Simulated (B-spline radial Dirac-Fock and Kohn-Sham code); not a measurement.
**Ionisation energies of curium ions, computed and tabulated**

These are calculated numbers from an atomic code on a B-spline grid; the model is multi-electron Dirac-Fock with separately optimised hole states, Breit and Lamb-shift corrections added in first order. Each value is the difference of the configuration-average energies of two neighbouring ions in their tabulated ground configurations. Correlation energy is missing from these numbers. NIST's values refer to the lowest levels; many for high charge states are themselves semi-empirical or theoretical. Where a p, d or f shell is open in either ion the computed value averages over both j values and all terms, while the table refers to the lowest levels; that difference holds spin-orbit splitting (largest in heavy or highly charged ions), term energies where several electrons share open shells, and correlation, and it can reach 10 % or more.

```
  ion  configuration  computed (eV)       NIST (eV)         kind  NIST − computed (eV)
Cm⁷¹⁺       [Ar] 3d7         8913.8       8820 ± 60  theoretical                -93.84
Cm⁷²⁺       [Ar] 3d6         9101.1       9000 ± 70  theoretical               -101.08
Cm⁷³⁺       [Ar] 3d5         9289.9       9180 ± 90  theoretical               -109.92
Cm⁷⁴⁺       [Ar] 3d4         9480.4       9630 ± 90  theoretical               +149.62
Cm⁷⁵⁺       [Ar] 3d3         9672.4      9820 ± 100  theoretical               +147.56
Cm⁷⁶⁺       [Ar] 3d2         9866.1     10020 ± 110  theoretical               +153.88
Cm⁷⁷⁺       [Ar] 3d1        10061.4     10220 ± 120  theoretical               +158.60
Cm⁷⁸⁺   [Ne] 3s2 3p6        11177.8     10760 ± 120  theoretical               -417.84
Cm⁷⁹⁺   [Ne] 3s2 3p5        11354.1     10920 ± 140  theoretical               -434.12
Cm⁸⁰⁺   [Ne] 3s2 3p4        11531.5     11100 ± 150  theoretical               -431.46
Cm⁸¹⁺   [Ne] 3s2 3p3        11709.8     11270 ± 160  theoretical               -439.83
Cm⁸²⁺   [Ne] 3s2 3p2        11889.2     12740 ± 170  theoretical               +850.76
Cm⁸³⁺   [Ne] 3s2 3p1        12069.7     12950 ± 190  theoretical               +880.30
Cm⁸⁴⁺       [Ne] 3s2        13355.4     13350 ± 200  theoretical                 -5.40
Cm⁸⁵⁺       [Ne] 3s1        13546.3     13550 ± 220  theoretical                 +3.70
Cm⁸⁶⁺   [He] 2s2 2p6        29351.5     27740 ± 240  theoretical              -1611.50
Cm⁸⁷⁺   [He] 2s2 2p5        29841.1     28180 ± 250  theoretical              -1661.09
Cm⁸⁸⁺   [He] 2s2 2p4        30334.6     28700 ± 300  theoretical              -1634.58
Cm⁸⁹⁺   [He] 2s2 2p3        30832.0     29100 ± 300  theoretical              -1731.98
Cm⁹⁰⁺   [He] 2s2 2p2        31333.3     34600 ± 300  theoretical              +3266.70
Cm⁹¹⁺   [He] 2s2 2p1        31838.6     35200 ± 300  theoretical              +3361.45
Cm⁹²⁺       [He] 2s2        35997.1     36000 ± 400  theoretical                 +2.93
Cm⁹³⁺       [He] 2s1        36491.9     36493 ± 0.9  theoretical                 +1.07
Cm⁹⁴⁺            1s2       143301.9      143311 ± 4  theoretical                 +9.06
Cm⁹⁵⁺            1s1       145741.6  145740.1 ± 1.6  theoretical                 -1.52
```

Problem. Where in this range is the largest relative jump, and why?

Solution. From Cm⁹³⁺ (36491.9 eV) to Cm⁹⁴⁺ (143301.9 eV), a factor of 3.93. The configuration goes from [He] 2s1 to 1s2, so the next electron comes out of a deeper subshell.
